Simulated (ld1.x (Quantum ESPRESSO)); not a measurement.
# V: TM pseudisation with LDA (PZ), scalar-relativistic reference atom.

Input for ld1.x (Quantum ESPRESSO) 7.5:

```
&input
   title='V', zed=23., rel=1, dft='PZ', iswitch=3,
   config='[Ar] 3d3.5 4s1.5 4p0',
   nld=3, rlderiv=4.25, eminld=-2.0, emaxld=5.0, deld=0.02
 /
 &inputp
   pseudotype=2, tm=.true., lloc=0,
   nlcc=.true., rcore=0.90,
   file_pseudopw='V.UPF', file_wfcaegen='ae.wfc', file_wfcncgen='nc.wfc', file_beta='beta', file_chi='chi'
 /
3
4P  2  1   0.00   0.00  3.90  3.90  0.0
3D  3  2   3.50   0.00  1.35  1.35  0.0
4S  1  0   1.50   0.00  3.05  3.05  0.0
 &test
   configts(1)='3d3.5 4s1.5 4p0'
 /
```

Command:

```bash
ld1.x < V.in > V.out
```

The program printed (shortened: banner, matrices, multipoles, cross overlaps and the repeated all-electron block are left out):

```
Program LD1 v.7.5
     --------------------------- All-electron run ----------------------------

     V
     scalar relativistic calculation

     atomic number is 23.00
     dft =PZ   lsd =0 sic =0 latt =0  beta=0.20 tr2=1.0E-14
     Exchange-correlation= PZ
                           (   1   1   0   0   0   0   0)
     mesh =1181 r(mesh) = 100.93793 a.u. xmin = -7.00 dx = 0.01250
     1 Ry =  13.60569312 eV, c = 137.03599908

     n l     nl                  e(Ry)          e(Ha)          e(eV)
     1 0     1S 1( 2.00)      -393.1542      -196.5771     -5349.1357
     2 0     2S 1( 2.00)       -44.0056       -22.0028      -598.7268
     2 1     2P 1( 6.00)       -36.7866       -18.3933      -500.5070
     3 0     3S 1( 2.00)        -4.9817        -2.4908       -67.7795
     3 1     3P 1( 6.00)        -3.0860        -1.5430       -41.9871
     3 2     3D 1( 3.50)        -0.2804        -0.1402        -3.8146
     4 0     4S 1( 1.50)        -0.3238        -0.1619        -4.4052
     4 1     4P 1( 0.00)        -0.0961        -0.0481        -1.3078

     final scf error:  3.1E-15 reached in  29 iterations

     Etot =   -1894.114374 Ry,    -947.057187 Ha,  -25770.738911 eV

     Ekin =    1910.628896 Ry,     955.314448 Ha,   25995.430425 eV
     Encl =   -4515.400539 Ry,   -2257.700270 Ha,  -61435.154066 eV
     Eh   =     797.068394 Ry,     398.534197 Ha,   10844.667969 eV
     Exc  =     -86.411124 Ry,     -43.205562 Ha,   -1175.683238 eV

     normalization and overlap integrals

     s(1S/1S) =  1.000000  <r> =   0.0666  <r2> =    0.0060  r(max) =   0.0435
     s(2S/2S) =  1.000000  <r> =   0.3091  <r2> =    0.1129  r(max) =   0.2565
     s(2P/2P) =  1.000000  <r> =   0.2745  <r2> =    0.0929  r(max) =   0.2074
     s(3S/3S) =  1.000000  <r> =   0.9534  <r2> =    1.0510  r(max) =   0.8204
     s(3P/3P) =  1.000000  <r> =   1.0240  <r2> =    1.2402  r(max) =   0.8411
     s(3D/3D) =  1.000000  <r> =   1.5555  <r2> =    3.3805  r(max) =   0.8954
     s(4S/4S) =  1.000000  <r> =   3.4336  <r2> =   13.6731  r(max) =   2.7927
     s(4P/4P) =  1.000000  <r> =   4.8810  <r2> =   28.2648  r(max) =   3.8172

     ------------------------ End of All-electron run ------------------------

     --------------------- Generating NC pseudopotential ---------------------

      Generating local pot.: lloc=0, matching radius rcloc =   3.0500

      Computing core charge for nlcc:

       r > 0.91 : true rho core
       r < 0.91 : rho core = a sin(br)/r    a=  12.72  b=   2.44

      Integrated core pseudo-charge :   8.97

      Wfc   4P  rcut= 3.914  Using Troullier-Martins method

      Wfc   3D  rcut= 1.336  Using Troullier-Martins method

     ------------------- End of pseudopotential generation -------------------

     Computing logarithmic derivative in   4.24514
     Computing logarithmic derivative in   4.24514
     Computing the partial wave expansion
       no projector for channel:   0
     R is outside the sphere for l=    1 j= 0.00
     R is outside the sphere for l=    2 j= 0.00

     ---------------------- Testing the pseudopotential ----------------------

     V
     scalar relativistic calculation

     atomic number is 23.00   valence charge is  5.00
     dft =PZ   lsd =0 sic =0 latt =0  beta=0.20 tr2=1.0E-14
     mesh =1181 r(mesh) = 100.93793 xmin = -7.00 dx = 0.01250

     n l     nl             e AE (Ry)        e PS (Ry)    De AE-PS (Ry)
     3 2     3D   1( 3.50)       -0.28037       -0.28037       -0.00000
     1 0     4S   1( 1.50)       -0.32378       -0.32378        0.00000
     2 1     4P   1( 0.00)       -0.09612       -0.09612        0.00000

     eps = 3.6E-16  iter =  7

     Etot =   -1894.114374 Ry,    -947.057187 Ha,  -25770.738911 eV
     Etotps =   -25.735039 Ry,     -12.867519 Ha,    -350.143042 eV

     Ekin =      26.547681 Ry,      13.273841 Ha,     361.199603 eV
     Encl =     -16.667239 Ry,      -8.333619 Ha,    -226.769335 eV
     Ehrt =      11.468711 Ry,       5.734356 Ha,     156.039767 eV
     Ecxc =     -18.822742 Ry,      -9.411371 Ha,    -256.096457 eV
     (Ecc =     -13.205183 Ry,      -6.602592 Ha,    -179.665672 eV)
     Epseu=     -28.261450 Ry,     -14.130725 Ha,    -384.516621 eV

     ---------------------- End of pseudopotential test ----------------------
```

Generation and configuration tests took about 1.9 s on one core of a shared server CPU.
